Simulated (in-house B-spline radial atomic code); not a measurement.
Successive ionisation energies of hassium; each step leads to the configuration of the next row (after the last: [Ne] 3s2 3p6). NIST's values go from ground level to ground level; the uncertainty of those that are theory runs from under 0.1 % in few-electron ions to several per cent in heavy many-electron ones. Computed with an all-electron radial atomic-structure program (B-spline basis): non-relativistic Hartree-Fock, average of the configuration, point nuclei.

This level leaves out relativity, spin-orbit splitting included, which matters for heavy ions.

```
  ion      configuration  ionisation energy (eV)  tabulated value (eV)    tabulated kind  computed minus tabulated (eV)  highest orbital  largest mean radius (bohr)
Hs75+  [Ar] 3d10 4s2 4p3                  5791.5                  5980  tabulated theory                           -189               4p                     0.26453
Hs76+  [Ar] 3d10 4s2 4p2                  5881.1                  6840  tabulated theory                           -959               4p                     0.26384
Hs77+  [Ar] 3d10 4s2 4p1                  5971.1                  6950  tabulated theory                           -979               4p                     0.26316
Hs78+      [Ar] 3d10 4s2                       ?                     ?  tabulated theory                              ?                ?                           ?
Hs79+      [Ar] 3d10 4s1                       ?                     ?  tabulated theory                              ?                ?                           ?
Hs80+          [Ar] 3d10                 11226.6                 11200  tabulated theory                             27               3d                       0.139
Hs81+           [Ar] 3d9                 11432.0                 11390  tabulated theory                             42               3d                     0.13853
Hs82+           [Ar] 3d8                 11638.9                 11610  tabulated theory                             29               3d                     0.13807
Hs83+           [Ar] 3d7                       ?                     ?  tabulated theory                              ?                ?                           ?
Hs84+           [Ar] 3d6                 12057.0                 12040  tabulated theory                             17               3d                     0.13716
Hs85+           [Ar] 3d5                 12268.2                 12250  tabulated theory                             18               3d                     0.13671
Hs86+           [Ar] 3d4                 12480.9                 12910  tabulated theory                           -429               3d                     0.13626
Hs87+           [Ar] 3d3                 12695.1                 13130  tabulated theory                           -435               3d                     0.13581
Hs88+           [Ar] 3d2                 12910.7                 13400  tabulated theory                           -489               3d                     0.13536
Hs89+           [Ar] 3d1                 13127.8                 13600  tabulated theory                           -472               3d                     0.13492
```

Fill in the row of Hs78+.

ionisation energy (eV): 6190.3; tabulated value (eV): 7230; computed minus tabulated (eV): -1040; highest orbital: 4s; largest mean radius (bohr): 0.26248.

Fill in the row of Hs79+.

ionisation energy (eV): 6282.9; tabulated value (eV): 7340; computed minus tabulated (eV): -1057; highest orbital: 4s; largest mean radius (bohr): 0.26164.

Fill in the row of Hs83+.

ionisation energy (eV): 11847.2; tabulated value (eV): 11830; computed minus tabulated (eV): 17; highest orbital: 3d; largest mean radius (bohr): 0.13762.

Where is the largest jump?

From Hs79+ to Hs80+, by a factor of 1.79 (6282.9 to 11227 eV); the highest orbital goes from 4s to 3d.

Run times: 16 timed runs behind this needed 0.03 to 0.13 s of wall time each (median 0.04 s), on one thread (processor not recorded).
